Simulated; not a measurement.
# Nudged elastic band run: AlH$_{7}$N$_{2}$O

The input (input.yaml):

```yaml
crystal:
  periodic: [false, false, false]
  atoms:
    - { symbol: Al, position_ang: [0.15768, -0.239007, 0.171423] }
    - { symbol: "N", position_ang: [0.196692, -0.138347, 2.034921] }
    - { symbol: H, position_ang: [-0.61887, 0.255398, 2.497157] }
    - { symbol: H, position_ang: [1.015231, 0.250093, 2.496571] }
    - { symbol: "N", position_ang: [1.604081, 0.341933, -0.715384] }
    - { symbol: H, position_ang: [2.523273, 0.472385, -0.311908] }
    - { symbol: H, position_ang: [1.672296, 0.351129, -1.725523] }
    - { symbol: H, position_ang: [-1.270178, -0.15276, -0.532482] }
    - { symbol: O, position_ang: [0.226549, -2.250059, 0.566094] }
    - { symbol: H, position_ang: [-0.613172, -2.695602, 0.364433] }
    - { symbol: H, position_ang: [0.184818, -1.938364, 1.523997] }
basis:
  gaussian: { orbitals: "6-31G*" }
hamiltonian:
  xc: b3lyp
  dispersion: d4
neb:
  order_check: false
  images: 9
  f_tol: 0.03
  max_iterations: 60
  final_atoms:
    - { symbol: Al, position_ang: [0.06463634, -0.60643016, 0.05322985] }
    - { symbol: "N", position_ang: [0.15364884, -0.22064317, 2.06968238] }
    - { symbol: H, position_ang: [-0.67736355, 0.24705769, 2.42960398] }
    - { symbol: H, position_ang: [0.96856593, 0.35658748, 2.27558692] }
    - { symbol: "N", position_ang: [1.5750855, 0.16481722, -0.59394207] }
    - { symbol: H, position_ang: [2.46320867, -0.31693061, -0.68005911] }
    - { symbol: H, position_ang: [1.51564133, 0.87411191, -1.3164406] }
    - { symbol: H, position_ang: [-1.28250859, 0.14160279, -0.3894503] }
    - { symbol: O, position_ang: [0.05827828, -2.33120554, 0.36788191] }
    - { symbol: H, position_ang: [-0.01293893, -2.93003465, -0.38540688] }
    - { symbol: H, position_ang: [0.25214618, -1.12213395, 2.53861294] }
  initial_path:
    images:
      - { positions_ang: [[0.15768, -0.239007, 0.171423], [0.196692, -0.138347, 2.034921], [-0.61887, 0.255398, 2.497157], [1.015231, 0.250093, 2.496571], [1.604081, 0.341933, -0.715384], [2.523273, 0.472385, -0.311908], [1.672296, 0.351129, -1.725523], [-1.270178, -0.15276, -0.532482], [0.226549, -2.250059, 0.566094], [-0.613172, -2.695602, 0.364433], [0.184818, -1.938364, 1.523997]] }
      - { positions_ang: [[0.12115434, -0.19373873, 0.13898254], [0.15713821, -0.11691257, 2.08374074], [-0.66747335, 0.1365335, 2.56084763], [0.98636076, 0.25366075, 2.55772388], [1.60855281, 0.28483444, -0.76584087], [2.44337845, 0.20959676, -0.49593522], [1.74600377, 0.47942133, -1.62894185], [-1.2927749, -0.13342724, -0.57736925], [0.27921927, -2.18511084, 0.58170866], [-0.51513281, -2.67666802, 0.33363941], [0.21197345, -1.80139039, 1.58074333]] }
      - { positions_ang: [[0.08462868, -0.14847045, 0.10654208], [0.11758442, -0.09547814, 2.13256048], [-0.7160767, 0.01766899, 2.62453826], [0.95749053, 0.25722851, 2.61887676], [1.61302462, 0.22773588, -0.81629774], [2.36348389, -0.05319148, -0.67996245], [1.81971155, 0.60771366, -1.5323607], [-1.31537181, -0.11409448, -0.62225651], [0.33188954, -2.12016267, 0.59732332], [-0.41709362, -2.65773404, 0.30284582], [0.23912889, -1.66441678, 1.63748966]] }
      - { positions_ang: [[0.04810302, -0.10320218, 0.07410162], [0.07803063, -0.07404371, 2.18138022], [-0.76468005, -0.10119551, 2.6882289], [0.92862029, 0.26079626, 2.68002964], [1.61749643, 0.17063732, -0.8667546], [2.28358934, -0.31597971, -0.86398967], [1.89341932, 0.73600598, -1.43577955], [-1.33796871, -0.09476171, -0.66714376], [0.38455981, -2.05521451, 0.61293798], [-0.31905442, -2.63880006, 0.27205224], [0.26628434, -1.52744317, 1.694236]] }
      - { positions_ang: [[0.01157736, -0.0579339, 0.04166115], [0.03847684, -0.05260927, 2.23019997], [-0.8132834, -0.22006002, 2.75191953], [0.89975005, 0.26436401, 2.74118252], [1.62196825, 0.11353876, -0.91721147], [2.20369479, -0.57876795, -1.04801689], [1.96712709, 0.86429831, -1.3391984], [-1.36056561, -0.07542895, -0.71203102], [0.43723008, -1.99026634, 0.62855263], [-0.22101523, -2.61986608, 0.24125865], [0.29343978, -1.39046956, 1.75098233]] }
      - { positions_ang: [[-0.0249483, -0.01266563, 0.00922069], [-0.00107695, -0.03117484, 2.27901971], [-0.86188675, -0.33892452, 2.81561016], [0.87087982, 0.26793177, 2.8023354], [1.62644006, 0.0564402, -0.96766834], [2.12380024, -0.84155619, -1.23204411], [2.04083487, 0.99259064, -1.24261724], [-1.38316252, -0.05609619, -0.75691827], [0.48990035, -1.92531818, 0.64416729], [-0.12297604, -2.6009321, 0.21046506], [0.32059523, -1.25349595, 1.80772866]] }
      - { positions_ang: [[-0.00703137, -0.13141853, 0.01802252], [0.02986821, -0.06906851, 2.23715224], [-0.82498211, -0.22172808, 2.73840892], [0.89041704, 0.28566291, 2.6969857], [1.61616914, 0.0781156, -0.89292309], [2.19168192, -0.73663107, -1.12164711], [1.93579616, 0.96889489, -1.25738192], [-1.36303173, -0.01655639, -0.68342468], [0.40357593, -2.00649565, 0.58891022], [-0.10096862, -2.66675261, 0.09129067], [0.30690542, -1.22722355, 1.95390552]] }
      - { positions_ang: [[0.01088556, -0.25017144, 0.02682435], [0.06081336, -0.10696217, 2.19528478], [-0.78807747, -0.10453164, 2.66120769], [0.90995426, 0.30339405, 2.59163601], [1.60589823, 0.09979101, -0.81817783], [2.25956361, -0.63170596, -1.01125011], [1.83075745, 0.94519915, -1.27214659], [-1.34290095, 0.0229834, -0.60993109], [0.31725152, -2.08767312, 0.53365314], [-0.0789612, -2.73257312, -0.02788372], [0.29321561, -1.20095115, 2.10008237]] }
      - { positions_ang: [[0.02880249, -0.36892435, 0.03562619], [0.09175852, -0.14485584, 2.15341731], [-0.75117283, 0.01266481, 2.58400645], [0.92949149, 0.32112519, 2.48628631], [1.59562732, 0.12146641, -0.74343258], [2.3274453, -0.52678084, -0.90085311], [1.72571875, 0.9215034, -1.28691126], [-1.32277016, 0.0625232, -0.53643749], [0.23092711, -2.1688506, 0.47839606], [-0.05695378, -2.79839363, -0.14705811], [0.2795258, -1.17467875, 2.24625923]] }
      - { positions_ang: [[0.04671941, -0.48767725, 0.04442802], [0.12270368, -0.1827495, 2.11154985], [-0.71426819, 0.12986125, 2.50680522], [0.94902871, 0.33885633, 2.38093661], [1.58535641, 0.14314181, -0.66868733], [2.39532698, -0.42185573, -0.79045611], [1.62068004, 0.89780766, -1.30167593], [-1.30263938, 0.10206299, -0.4629439], [0.1446027, -2.25002807, 0.42313899], [-0.03494635, -2.86421414, -0.2662325], [0.26583599, -1.14840635, 2.39243608]] }
      - { positions_ang: [[0.06463634, -0.60643016, 0.05322985], [0.15364884, -0.22064317, 2.06968238], [-0.67736355, 0.24705769, 2.42960398], [0.96856593, 0.35658748, 2.27558692], [1.5750855, 0.16481722, -0.59394207], [2.46320867, -0.31693061, -0.68005911], [1.51564133, 0.87411191, -1.3164406], [-1.28250859, 0.14160279, -0.3894503], [0.05827828, -2.33120554, 0.36788191], [-0.01293893, -2.93003465, -0.38540688], [0.25214618, -1.12213395, 2.53861294]] }
```

Launched with:

```bash
$ dft run input.yaml --threads 1 --pin off --max-ram 2048MiB --backend cpu --events-out ev --progress --plain --runs-dir out
```

Output, in part (warnings, iteration lines, the closing report on the highest movable image, with atoms numbered from 0):

```
NEB end point (image 0): max|allowed force component| = 1.317e-2 eV/Å (the criterion of neb.relax_end_points is 1.000e-2)
NEB end point (image 10): max|allowed force component| = 1.478e-2 eV/Å (the criterion of neb.relax_end_points is 1.000e-2)
NEB iter   1: max|band force component| = 1.827e1 eV/Å  barrier→ = 3.2251 eV  barrier← = 4.2067 eV  Δτ_max = 0.2000 Å  (272 SCF iters)
NEB iter   2: max|band force component| = 1.896e0 eV/Å  barrier→ = 0.3828 eV  barrier← = 1.3644 eV  Δτ_max = 0.2000 Å  (242 SCF iters)
NEB iter   3: max|band force component| = 1.280e0 eV/Å  barrier→ = 0.1184 eV  barrier← = 1.0999 eV  Δτ_max = 0.2000 Å  (232 SCF iters)
NEB iter   4: max|band force component| = 1.128e0 eV/Å  barrier→ = 0.0710 eV  barrier← = 1.0525 eV  Δτ_max = 0.2000 Å  (232 SCF iters)
NEB iter   5: max|band force component| = 2.853e0 eV/Å  barrier→ = 0.0605 eV  barrier← = 1.0420 eV  Δτ_max = 0.0999 Å  (233 SCF iters)
NEB iter   6: max|band force component| = 8.727e-1 eV/Å  barrier→ = 0.0498 eV  barrier← = 1.0313 eV  Δτ_max = 0.1985 Å  (231 SCF iters)
NEB iter   7: max|band force component| = 4.523e-1 eV/Å  barrier→ = 0.0372 eV  barrier← = 1.0187 eV  CI = image 2  Δτ_max = 0.1977 Å  (230 SCF iters)
NEB iter   8: max|band force component| = 4.533e-1 eV/Å  barrier→ = 0.0620 eV  barrier← = 1.0435 eV  CI = image 2  Δτ_max = 0.0965 Å  (233 SCF iters)
NEB iter   9: max|band force component| = 5.002e-1 eV/Å  barrier→ = 0.0634 eV  barrier← = 1.0449 eV  CI = image 2  Δτ_max = 0.0483 Å  (222 SCF iters)
NEB iter  10: max|band force component| = 2.430e-1 eV/Å  barrier→ = 0.0628 eV  barrier← = 1.0443 eV  CI = image 2  Δτ_max = 0.0270 Å  (226 SCF iters)
NEB iter  11: max|band force component| = 4.570e-2 eV/Å  barrier→ = 0.0612 eV  barrier← = 1.0427 eV  CI = image 2  Δτ_max = 0.0866 Å  (223 SCF iters)
NEB iter  12: max|band force component| = 5.597e-2 eV/Å  barrier→ = 0.0597 eV  barrier← = 1.0412 eV  CI = image 2  Δτ_max = 0.0434 Å  (216 SCF iters)
NEB iter  13: max|band force component| = 4.960e-2 eV/Å  barrier→ = 0.0591 eV  barrier← = 1.0406 eV  CI = image 2  Δτ_max = 0.0433 Å  (221 SCF iters)
NEB iter  14: max|band force component| = 3.037e-2 eV/Å  barrier→ = 0.0588 eV  barrier← = 1.0403 eV  CI = image 2  Δτ_max = 0.0119 Å  (226 SCF iters)
NEB iter  15: max|band force component| = 2.576e-2 eV/Å  barrier→ = 0.0587 eV  barrier← = 1.0402 eV  CI = image 2  Δτ_max = 0.0000 Å  (427 SCF iters)
Total energy: -11740.38444326 eV, -431.4511703713 hartree
Atom 0 at     0.158236    -0.298256     0.092616 Å, force    -0.003724     0.006626     0.000129 eV/Å
Atom 1 at     0.183485    -0.237744     2.019043 Å, force     0.002248    -0.001346    -0.009681 eV/Å
Atom 2 at    -0.638172     0.126491     2.495186 Å, force    -0.000873    -0.002776    -0.004010 eV/Å
Atom 3 at     1.004694     0.105877     2.511200 Å, force     0.000642    -0.001764    -0.000242 eV/Å
Atom 4 at     1.617071     0.337212    -0.734391 Å, force    -0.004381     0.001050    -0.000896 eV/Å
Atom 5 at     2.568331     0.256517    -0.397457 Å, force     0.003895    -0.001664     0.000818 eV/Å
Atom 6 at     1.627022     0.538022    -1.726881 Å, force     0.001816    -0.000071    -0.001021 eV/Å
Atom 7 at    -1.266946    -0.050143    -0.572025 Å, force    -0.000710    -0.000490     0.000210 eV/Å
Atom 8 at     0.228252    -2.183069     0.621041 Å, force     0.002547     0.007014    -0.001395 eV/Å
Atom 9 at    -0.564819    -2.714925     0.449541 Å, force     0.002237     0.005280     0.003259 eV/Å
Atom 10 at     0.161245    -1.623183     1.611424 Å, force    -0.003697    -0.011859     0.012829 eV/Å
Dipole moment:    -0.029371    -0.179921     0.344920 e Å
```

It converged. A vibrational analysis at the climbing image gives one clearly imaginary mode, 766i cm⁻¹: a first-order saddle point. The orbitals stay closed-shell, which can raise the energy where a bond breaks towards radicals; this wasn't checked here.

Final band (atoms are numbered from 1 in the order of the input):

```
image  path coordinate (Å)  energy (kcal/mol)  O9–H11 (Å)  N2–H11 (Å)
    0                 0.00                0.0        1.01        1.87
    1                 0.29                0.2        1.03        1.73
    2                 0.58                1.4        1.14        1.44
    3                 0.86               -4.6        1.42        1.18
    4                 1.13              -13.7        1.73        1.05
    5                 1.41              -17.2        1.99        1.03
    6                 1.69              -19.2        2.15        1.02
    7                 1.96              -20.6        2.25        1.02
    8                 2.24              -21.7        2.34        1.02
    9                 2.51              -22.4        2.42        1.02
   10                 2.79              -22.6        2.49        1.02
```

Run time: 4.2 min on 1 thread of AMD EPYC 9R45 96-Core Processor (Zen 5) (shared host), peak memory 0.17 GiB.
